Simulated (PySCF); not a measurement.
Splitting trees

Atoms are numbered as in `[F:1][c:2]1[cH:3][cH:4][cH:5][n:6][c:7]1[F:8]` (H(Xn): hydrogen on atom n).

- geometry from PBE0-D3(BJ)/def2-SVP
- B3LYP/pcJ-1 coupling constants (spin–dipole term only in couplings to heteroatoms)
- NMR shieldings at PBE/pcSseg-2/GIAO
- program: PySCF 2.14
- non-relativistic, one computed conformer, no solvent model

Scale: 1H (σ = 31.18 ppm), 13C (σ = 179.39 ppm) vs TMS; 19F (σ = 142.93 ppm) vs CFCl3 (reference shieldings calculated alike).

Spectrometer: 800 MHz for 1H. First-order analysis; couplings under 1 Hz (under 4 Hz in carbon signals) are ignored, and nearly equal couplings are merged; the smaller ones broaden or split the lines further.

(1) What pattern does H(C4) show (1H)?

(2) What pattern does F1 show (19F)?

(3) What pattern does C3 show in the proton-coupled 13C spectrum?

(4) What pattern does F8 show (19F)?

Results:

(1) A doublet of doublets of doublets at δ 7.13: 8.8 Hz to H(C3) (1 × 1H, 3 bonds away), 5.3 Hz to H(C5) (1 × 1H, 3 bonds away), 2.7 Hz to F1 (1 × 19F, 4 bonds away). Lines in Hz from the centre (relative intensity): +8.4 (1), +5.7 (1), +3.1 (1), +0.4 (1), -0.4 (1), -3.1 (1), -5.7 (1), -8.4 (1). The outer lines are 16.8 Hz apart, the sum of the couplings kept, or 0.021 ppm at this field.

(2) A doublet of doublets of doublets at δ -151.9: 17.8 Hz to F8 (1 × 19F, 3 bonds away), 9.6 Hz to H(C3) (1 × 1H, 3 bonds away), 2.7 Hz to H(C4) (1 × 1H, 4 bonds away). Lines in Hz from the centre (relative intensity): +15.1 (1), +12.3 (1), +5.5 (1), +2.8 (1), -2.8 (1), -5.5 (1), -12.3 (1), -15.1 (1). The outer lines are 30.1 Hz apart, the sum of the couplings kept, or 0.040 ppm at this field.

(3) A doublet of doublets of doublets at δ 131.4: 171.5 Hz to H(C3) (1 × 1H, 1 bond away), 12.7 Hz to F1 (1 × 19F, 2 bonds away), 8.4 Hz to H(C5) (1 × 1H, 3 bonds away). Lines in Hz from the centre (relative intensity): +96.3 (1), +87.9 (1), +83.6 (1), +75.2 (1), -75.2 (1), -83.6 (1), -87.9 (1), -96.3 (1). The outer lines are 192.6 Hz apart, the sum of the couplings kept, or 0.957 ppm at this field.

(4) A doublet of doublets of doublets at δ -96.0: 17.8 Hz to F1 (1 × 19F, 3 bonds away), 9.3 Hz to H(C3) (1 × 1H, 4 bonds away), 2.2 Hz to H(C5) (1 × 1H, 4 bonds away). Lines in Hz from the centre (relative intensity): +14.7 (1), +12.4 (1), +5.3 (1), +3.1 (1), -3.1 (1), -5.3 (1), -12.4 (1), -14.7 (1). The outer lines are 29.3 Hz apart, the sum of the couplings kept, or 0.039 ppm at this field.

Unscaled 3J(H,H) at this level run about 10 % above measured values.

Wall times with 11 atoms in the input: B3LYP/pcJ-1 indirect spin-spin coupling, 45 s; PBE/pcSseg-2 NMR shielding, 59 s. They ran on one thread (processor not recorded). This isn't a like-for-like benchmark.
